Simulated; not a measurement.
The numbers below are computed, except where a source is named.
Re+, 74 electrons, occupied as [Xe] 4f14 5d(up 3, down 2) 6s(up 0.5, down 0.5) (fractional occupations, a model configuration).

Level of theory: scalar-relativistic Kohn-Sham, PBEsol, spin-polarised, spherical densities, point nucleus (a radial shooting solver on a logarithmic mesh with Libxc functionals).

Energy parts (Ry):
| part | energy |
|---|---|
| total | -33374.0940 |
| kinetic | 36885.8712 |
| electron-nucleus | -82590.2010 |
| Hartree | 12980.9105 |
| exchange-correlation | -650.6748 |

Orbitals (lengths in bohr, moments of r in powers of bohr):
| orbital | occ. | eigenvalue (Ry) | <r^2> |
|---|---|---|---|
| 1s up | 1 | -5266.121 | 0.0004479 |
| 1s down | 1 | -5266.121 | 0.0004479 |
| 2s up | 1 | -913.5344 | 0.006877 |
| 2s down | 1 | -913.5309 | 0.006877 |
| 2p up | 3 | -797.3219 | 0.005709 |
| 2p down | 3 | -797.3191 | 0.005709 |
| 3s up | 1 | -211.9226 | 0.04459 |
| 3s down | 1 | -211.9214 | 0.04459 |
| 3p up | 3 | -177.6631 | 0.04542 |
| 3p down | 3 | -177.6617 | 0.04542 |
| 3d up | 5 | -138.8304 | 0.03765 |
| 3d down | 5 | -138.8279 | 0.03765 |
| 4s up | 1 | -44.65433 | 0.2192 |
| 4s down | 1 | -44.65107 | 0.2192 |
| 4p up | 3 | -33.41730 | 0.2499 |
| 4p down | 3 | -33.41420 | 0.2499 |
| 4d up | 5 | -19.32696 | 0.2897 |
| 4d down | 5 | -19.32325 | 0.2896 |
| 4f up | 7 | -3.68634 | 0.4203 |
| 4f down | 7 | -3.67926 | 0.4187 |
| 5s up | 1 | -6.85512 | 1.207 |
| 5s down | 1 | -6.82506 | 1.203 |
| 5p up | 3 | -4.04937 | 1.657 |
| 5p down | 3 | -4.01017 | 1.651 |
| 5d up | 3 | -0.97638 | 4.042 |
| 5d down | 2 | -0.93009 | 4.113 |
| 6s up | 0.5 | -0.95018 | 9.068 |
| 6s down | 0.5 | -0.91891 | 9.290 |

The highest occupied level is 6s down at -12.502 eV. Summed over all electrons, <r^2> = 53.36 bohr^2, which gives a Langevin (diamagnetic) susceptibility term of -42.3 x 10^-6 cm^3/mol.

Time and hardware: the run behind this took 0.43 s on one thread (processor not recorded).
